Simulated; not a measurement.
CH₇B₃O (relaxed from a model of B3H7(CO), whose bonding it doesn't keep). The state is a singlet with charge 0. Geometry relaxed at PBE0-D4/def2-SVP.

```xyz
12

B     0.2416    1.1567   -0.0144
B     0.7713   -0.3072   -0.8397
H     1.4269    0.7916   -0.4894
B    -0.8418   -0.3267    0.0408
C    -0.6126   -1.0125    1.3894
O    -0.4398   -1.5182    2.3834
H    -1.7611    0.4536    0.2020
H    -0.1992    2.0364   -0.7113
H     0.5021    1.4214    1.1403
H     0.6520   -0.3205   -2.0394
H     1.4420   -1.1769   -0.3246
H    -1.1813   -1.1978   -0.7371
```

Question: Estimate the harmonic wavenumbers at RKS PBE0-D4/def2-SVP (unscaled). Is this a minimum?

Answer: 91, 134, 220, 370, 471, 507, 576, 619, 668, 796, 820, 831, 893, 900, 912, 952, 981, 1011, 1057, 1150, 1166, 1776, 2085, 2295, 2526, 2543, 2559, 2590, 2651, 2662 cm⁻¹. Yes, no mode is imaginary beyond noise. Zero-point energy 220.2 kJ/mol. Run time 53 s (4 threads of Arm Neoverse V2 on a shared host).
